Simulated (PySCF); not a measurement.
The gradient vanishes at this geometry of [CH4]+ (point group D4h).

```xyz
5

C      0.0000     0.0000     0.0000
H      1.1323     0.0000     0.0000
H      0.0000     1.1323     0.0000
H     -1.1323     0.0000     0.0000
H      0.0000    -1.1323     0.0000
```
Charge +1, spin multiplicity 2.

Q: Is this stationary point a minimum or a saddle point for PBE-D3(BJ)/def2-SVP, unrestricted, density fitting (PySCF)? Give the evidence from the Hessian.

A: Saddle of order 4, 1617i, 405i, 393i, 393i cm⁻¹. Vibrational wavenumbers (cm⁻¹): 1617i, 405i, 393i, 393i, 1269, 2690, 2776, 3025, 3025. The lowest imaginary mode moves mainly H2, H3, H4, H5. Stepping along it and relaxing lowers the energy by 18.3 kcal/mol: the bonds are kept, in a shape that is four-coordinate with largest angles of 142° and 142° (that point against this one: sorted bond angles differing by up to 38°), and the point group is then D2d (minimum). Grid noise in these wavenumbers is a few cm⁻¹. At the final point <S²> = 0.75.
